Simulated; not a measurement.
Initial-state core-level shifts of the americium ion Am+ when its valence configuration changes from [Rn] 5f7 7s1. Method: Dirac Kohn-Sham, PBE, spin-unpolarised, spherical densities, finite nucleus; open shells are shared between the two j in proportion to 2j + 1; Fermi nuclear charge, rms radius 5.9048 fm; computed with a radial shooting solver on a logarithmic mesh with Libxc functionals. Shifts are changes of the shell-averaged eigenvalues in eV (positive: less bound); the change of the density at the nucleus, which sets a Mossbauer isomer shift, is in e/bohr^3, on a base of 7.883e+06.

| valence | 2s | 3s | 3p | 6s | density at nucleus |
|---|---|---|---|---|---|
| 5f6.5 6d0.5 7s1 | -2.237 | -2.377 | -2.376 | -1.577 | +62.3 |
| 5f7 6d1 | +0.967 | +0.944 | +0.945 | +1.081 | -212.1 |
| 5f5 7s1 7p2 | -15.663 | -16.274 | -16.266 | -12.306 | +382.5 |
| 5f7.5 7s0.5 | +2.504 | +2.611 | +2.611 | +2.026 | -158.2 |
| 5f6 6d0.5 7s1 7p0.5 | -5.987 | -6.270 | -6.267 | -4.592 | +149.3 |
| 5f6 7s2 | -5.966 | -6.240 | -6.237 | -4.583 | +395.9 |
| 5f6 7s1 7p1 | -7.396 | -7.662 | -7.659 | -6.026 | +170.1 |
| 5f6.5 7s1.5 | -2.845 | -2.973 | -2.972 | -2.225 | +184.5 |
| 5f7.5 7p0.5 | +1.815 | +1.932 | +1.931 | +1.299 | -255.1 |

Timing: 10 timed runs behind this took 0.23 to 0.28 s of wall time each (median 0.26 s), on one thread (processor not recorded).
